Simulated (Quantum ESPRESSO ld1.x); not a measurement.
All-electron atom: Bk XII in [Hg] 5f4 6p2 (the NIST ground configuration).

Calculated with ld1.x of Quantum ESPRESSO 7.5: Dirac Kohn-Sham, PBEsol, spin-unpolarised, spherical densities, point nucleus; open shells are shared between the two j in proportion to 2j + 1.

Energy parts (Ry):
total: -64378.58
kinetic: 81657.07
electron-nucleus: -167649.45
Hartree: 22642.50
exchange-correlation: -1028.70

Orbitals (lengths in bohr, moments of r in powers of bohr; <r^-3> diverges for s and p1/2):
| orbital | occ. | eigenvalue (Ry) | <r^-3> | <r> | <1/r> | <r^2> | small-component weight |
|---|---|---|---|---|---|---|---|
| 1s1/2 | 2 | -9713.1364 | - | 0.01257 | 136.1 | 0.0002240 | 1.45e-01 |
| 2s1/2 | 2 | -1862.3033 | - | 0.05194 | 34.80 | 0.003272 | 3.45e-02 |
| 2p1/2 | 2 | -1798.4940 | - | 0.04176 | 34.63 | 0.002229 | 3.46e-02 |
| 2p3/2 | 4 | -1431.0080 | 42890 | 0.05271 | 24.23 | 0.003389 | 2.86e-02 |
| 3s1/2 | 2 | -488.0477 | - | 0.1356 | 12.56 | 0.02123 | 1.19e-02 |
| 3p1/2 | 2 | -459.1854 | - | 0.1271 | 12.44 | 0.01897 | 1.19e-02 |
| 3p3/2 | 4 | -373.3199 | 10890 | 0.1467 | 9.675 | 0.02503 | 1.01e-02 |
| 3d3/2 | 4 | -328.8690 | 1949 | 0.1261 | 9.580 | 0.01865 | 9.98e-03 |
| 3d5/2 | 6 | -312.0195 | 1451 | 0.1318 | 9.058 | 0.02025 | 9.56e-03 |
| 4s1/2 | 2 | -138.0241 | - | 0.2933 | 5.387 | 0.09728 | 4.42e-03 |
| 4p1/2 | 2 | -124.8529 | - | 0.2908 | 5.268 | 0.09644 | 4.31e-03 |
| 4p3/2 | 4 | -101.8384 | 2963 | 0.3287 | 4.320 | 0.1227 | 3.63e-03 |
| 4d3/2 | 4 | -81.2665 | 503.8 | 0.3232 | 4.147 | 0.1203 | 3.41e-03 |
| 4d5/2 | 6 | -77.1191 | 364.4 | 0.3342 | 3.962 | 0.1284 | 3.25e-03 |
| 4f5/2 | 6 | -50.0290 | 93.08 | 0.3185 | 3.717 | 0.1181 | 2.91e-03 |
| 4f7/2 | 8 | -48.8985 | 86.49 | 0.3238 | 3.648 | 0.1219 | 2.85e-03 |
| 5s1/2 | 2 | -41.5330 | - | 0.5984 | 2.441 | 0.4003 | 1.51e-03 |
| 5p1/2 | 2 | -36.1941 | - | 0.6176 | 2.329 | 0.4282 | 1.41e-03 |
| 5p3/2 | 4 | -30.2863 | 761.1 | 0.6941 | 1.976 | 0.5400 | 1.17e-03 |
| 5d3/2 | 4 | -22.4511 | 112.5 | 0.7548 | 1.775 | 0.6440 | 9.80e-04 |
| 5d5/2 | 6 | -21.5394 | 80.59 | 0.7789 | 1.707 | 0.6853 | 9.29e-04 |
| 5f5/2 | 1.71429 | -12.6834 | 13.94 | 0.9548 | 1.347 | 1.047 | 6.10e-04 |
| 5f7/2 | 2.28571 | -12.5190 | 12.89 | 0.9683 | 1.325 | 1.077 | 5.95e-04 |
| 6s1/2 | 2 | -15.7352 | - | 1.194 | 1.145 | 1.581 | 4.79e-04 |
| 6p1/2 | 0.666667 | -13.8408 | - | 1.270 | 1.067 | 1.790 | 4.29e-04 |
| 6p3/2 | 1.33333 | -12.3524 | 195.8 | 1.405 | 0.9412 | 2.188 | 3.65e-04 |

The highest occupied level is 6p3/2 at -168.06 eV. The density falls to 0.001 e/bohr^3 at r = 2.57 bohr. For comparison, the ionisation energy in NIST's Atomic Spectra Database is 195 eV (theoretical). In exact Kohn-Sham theory the highest level is minus the ionisation energy, but local and semilocal functionals leave it too shallow, through self-interaction and a potential that decays too fast; potentials with the right tail come closer.

Beside tabulated values, note that spin-unpolarised runs miss the spin-polarisation part of the exchange energy of open shells.

Cost: the calculation behind this took 1.8 s on one thread (processor not recorded).
